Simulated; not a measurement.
Coupled-cluster diagnostics for FeBr₃.

Geometry of the sextet (r2SCAN-D4/def2-SVP):

```xyz
4

Fe    0.001    0.007    0.002
Br    2.073    0.026   -0.953
Br   -1.831    0.573   -1.235
Br   -0.243   -0.606    2.186
```

Correlated methods freeze 32 core orbitals; core or outer-core shells of Fe, Br are correlated, in sets that lack core-valence functions. At PBE0-D4/def2-TZVP a septet of charge 1 lies 0.25 eV below the quintet at the same geometry.

Geometry of the charge 0 quartet (r2SCAN-D4/def2-SVP):

| atom | x (Å) | y (Å) | z (Å) |
| --- | --- | --- | --- |
| Fe1 | 0.052 | -0.084 | 0.139 |
| Br2 | -0.632 | 1.015 | -1.690 |
| Br3 | 0.787 | -2.141 | -0.414 |
| Br4 | -0.206 | 1.210 | 1.965 |

Question: Estimate the CCSD(T) correlation energy, the shares of MP2 and (T), T1 and the reference's ⟨S²⟩ for: charge 0, sextet, own geometry in def2-SVP; charge 0, quartet, own geometry in def2-SVP; charge 1, quintet, vertical in def2-SVP; and the rough time on 4 threads of Arm Neoverse N1 on a shared host.

Answer: 
| state | basis | correlation (eV) | MP2 share (%) | (T) share (%) | T1 | ⟨S²⟩ (pure) | wall time | remarks |
| --- | --- | --- | --- | --- | --- | --- | --- | --- |
| charge 0, sextet, own geometry | def2-SVP | -27.422 | 94.6 | 3.1 | 0.031 | 8.77 (8.75) | 2.8 min | – |
| charge 0, quartet, own geometry | def2-SVP | -26.996 | 94.9 | 2.7 | 0.035 | 4.74 (3.75) | 4.7 min | spin-contaminated |
| charge 1, quintet, vertical | def2-SVP | -27.573 | 92.6 | 3.9 | 0.045 | 7.00 (6.00) | 3.5 min | spin-contaminated |
Customary marks for T1 are 0.02 (closed shells), 0.045 (open shells) and about 0.05 (3d metals). T1 exceeds 0.02 in 3 of 3 rows and 0.045 in 0; the higher it lies, the less the single-reference result can be trusted.
